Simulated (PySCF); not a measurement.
## Cf⁶⁶⁺ (californium, charge +66): UHF calculation

Configuration: [Ar] 3d10 4s2 4p2, high-spin 3P determinant. All numbers are calculated (PySCF 2.14, the spin-free X2C one-electron Hamiltonian (Gaussian nucleus), in an even-tempered Gaussian basis (17 s from 11 bohr⁻², ratio 2.5; 14 p from 14 bohr⁻², ratio 2.5; 7 d from 26 bohr⁻², ratio 2.5; 4 f from 67 bohr⁻², ratio 2.7; 4 g from 100 bohr⁻², ratio 2.7)).

```
Total energy                                                  : -29066.580273 hartree
One-electron energy                                           : -33223.1183 hartree
Hartree (Coulomb) energy                                      : 4530.0842 hartree
Exchange energy                                               : -373.5461 hartree
⟨S²⟩                                                          : 2.0003
⟨L²⟩                                                          : 2.001
Sum of ⟨r⟩                                                    : 3.813 bohr
Sum of ⟨r²⟩                                                   : 0.7067 bohr²
Traceless quadrupole moment −½Σ⟨3z² − r²⟩ along its main axis : 0.0353 e·bohr²
```

```json
{"shell": "1s α", "electrons": "1", "mean orbital energy (hartree)": "-5148.16072", "spread (hartree)": "0", "rms radius, mean of both spins (bohr)": "0.0138"}
{"shell": "1s β", "electrons": "1", "mean orbital energy (hartree)": "-5147.89647", "spread (hartree)": "0", "rms radius, mean of both spins (bohr)": "0.0138"}
{"shell": "2s α", "electrons": "1", "mean orbital energy (hartree)": "-1117.70146", "spread (hartree)": "0", "rms radius, mean of both spins (bohr)": "0.0559"}
{"shell": "2s β", "electrons": "1", "mean orbital energy (hartree)": "-1117.55699", "spread (hartree)": "0", "rms radius, mean of both spins (bohr)": "0.0559"}
{"shell": "2p α", "electrons": "3", "mean orbital energy (hartree)": "-944.07531", "spread (hartree)": "0.12689", "rms radius, mean of both spins (bohr)": "0.0536"}
{"shell": "2p β", "electrons": "3", "mean orbital energy (hartree)": "-943.79785", "spread (hartree)": "0.17220", "rms radius, mean of both spins (bohr)": "0.0536"}
{"shell": "3s α", "electrons": "1", "mean orbital energy (hartree)": "-398.15042", "spread (hartree)": "0", "rms radius, mean of both spins (bohr)": "0.141"}
{"shell": "3s β", "electrons": "1", "mean orbital energy (hartree)": "-397.87988", "spread (hartree)": "0", "rms radius, mean of both spins (bohr)": "0.141"}
{"shell": "3p α", "electrons": "3", "mean orbital energy (hartree)": "-349.18067", "spread (hartree)": "0.10120", "rms radius, mean of both spins (bohr)": "0.146"}
{"shell": "3p β", "electrons": "3", "mean orbital energy (hartree)": "-348.80876", "spread (hartree)": "0.30682", "rms radius, mean of both spins (bohr)": "0.146"}
{"shell": "3d α", "electrons": "5", "mean orbital energy (hartree)": "-308.68404", "spread (hartree)": "0.14490", "rms radius, mean of both spins (bohr)": "0.134"}
{"shell": "3d β", "electrons": "5", "mean orbital energy (hartree)": "-308.50902", "spread (hartree)": "0.27533", "rms radius, mean of both spins (bohr)": "0.134"}
{"shell": "4s α", "electrons": "1", "mean orbital energy (hartree)": "-194.27967", "spread (hartree)": "0", "rms radius, mean of both spins (bohr)": "0.283"}
{"shell": "4s β", "electrons": "1", "mean orbital energy (hartree)": "-192.84466", "spread (hartree)": "0", "rms radius, mean of both spins (bohr)": "0.283"}
{"shell": "4p α", "electrons": "2", "mean orbital energy (hartree)": "-176.00943", "spread (hartree)": "0", "rms radius, mean of both spins (bohr)": "0.297"}
```

Spin-orbit coupling is strong in this species (close to jj coupling), so the high-spin LS determinant is a model state, not a physical level.

Densities and radii are taken from the X2C orbitals without a picture-change correction, which distorts them close to the nucleus.

Spin-orbit constants ζ (cm⁻¹) from the X2C one-electron operator on these orbitals: bare nucleus, nucleus screened by l(l+1)(2l+1)/3 electrons, and screened by the Breit-Pauli mean field of the electrons.

```csv
shell,bare,screened nucleus,mean field
2p,24510000,24010000,23890000
3p,6090000,5966000,5939000
3d,899600,807800,793500
4p,2104000,2061000,2053000
```

To first order the Landé constant is A = 1027000 cm⁻¹, so the lowest level has J = 0 and lies 255 eV below the centre of the term. This holds in LS coupling only, and this species is close to jj coupling.
